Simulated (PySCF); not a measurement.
Here is a job for PySCF.
```python
from pyscf import gto, scf, cc

mol = gto.M(
    atom='''
F    -1.099333   -0.189748    0.050978
B    -0.017998    0.560752   -0.017795
F     1.109332   -0.121780   -0.041092
''',
    basis='sto-3g',
    charge=0,
    spin=1,
    verbose=4,
)

mf = scf.UHF(mol)
mf.kernel()

mycc = cc.CCSD(mf)
mycc.direct = True
mycc.kernel()
print('E(CCSD) = %.10f' % mycc.e_tot)
```

**Question.** What does this run give for the SCF-reference HOMO energy, number of basis functions, total energy?

**Answer.** 
* **SCF-reference HOMO energy**: -8.02 eV
* **number of basis functions**: 15
* **total energy**: -220.5608 Eh

These values belong to the state on which the SCF converged, which isn't shown to be the lowest.
